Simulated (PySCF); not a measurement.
CaF₂, triplet, at the geometry of the source list (a higher spin typed on purpose: for a closed-shell molecule this is an excited state).

Input for PySCF:
```python
from pyscf import gto, scf, mcscf, mrpt
import numpy

mol = gto.M(
    atom='''
Ca    0.72130000    0.06710000   -0.11560000
F    -0.62560000    1.10850000   -0.93460000
F    -0.09570000   -1.17560000    1.05020000
''',
    basis='6-31g*',
    spin=2,
    verbose=4,
)

mf = scf.ROHF(mol)
mf.kernel()
mc = mcscf.CASCI(mf, 6, 6)
mc.fix_spin_(ss=2.0)
mc.kernel()
occ = numpy.linalg.eigvalsh(mc.fcisolver.make_rdm1(mc.ci, mc.ncas, mc.nelecas))[::-1]
ss = mc.fcisolver.spin_square(mc.ci, mc.ncas, mc.nelecas)[0]
print('natural occupations', occ.round(4), ' <S^2>', round(ss, 4))
e2 = mrpt.NEVPT(mc).kernel()
print('E(NEVPT2) = %.10f' % (mc.e_tot + e2))
```

What is the computed number of basis functions (CASCI(6,6)+NEVPT2/6-31G* (PySCF))?

50

What NEVPT2 correction does CASCI(6,6)+NEVPT2/6-31G* give?

-0.4045 Eh

These values belong to the state on which the SCF converged, which isn't shown to be the lowest.
